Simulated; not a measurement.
Charge is removed step by step from the 6s1/2 level of the radon ion Rn2+, starting from [Hg] 6p4. Calculated with a radial shooting solver on a logarithmic mesh with Libxc functionals: Dirac Kohn-Sham, PBEsol, spin-unpolarised, spherical densities, finite nucleus; open shells fill j = l - 1/2 first; Fermi nuclear charge, rms radius 5.6915 fm.

removed (e),E - E(0) (eV),eigenvalue (eV),E minus straight line (eV)
0,0.000,-40.046,0.000
0.125,5.093,-41.444,-0.622
0.25,10.362,-42.852,-1.069
0.375,15.807,-44.270,-1.339
0.5,21.429,-45.696,-1.431
0.625,27.231,-47.132,-1.344
0.75,33.213,-48.577,-1.078
0.875,39.376,-50.030,-0.630
1,45.721,-51.492,0.000

Removing the whole electron costs 45.721 eV by Delta-SCF, against 40.046 eV from minus the eigenvalue at the starting occupation. Slater's transition state (half an electron removed) gives 45.696 eV. Integrating minus the eigenvalue over the occupation (Janak's theorem) gives 45.721 eV. The mean slope of the eigenvalue, de/dn, is 11.4 eV per electron.

Run times: 9 timed runs behind this took 0.18 s of wall time each, on one thread (processor not recorded).
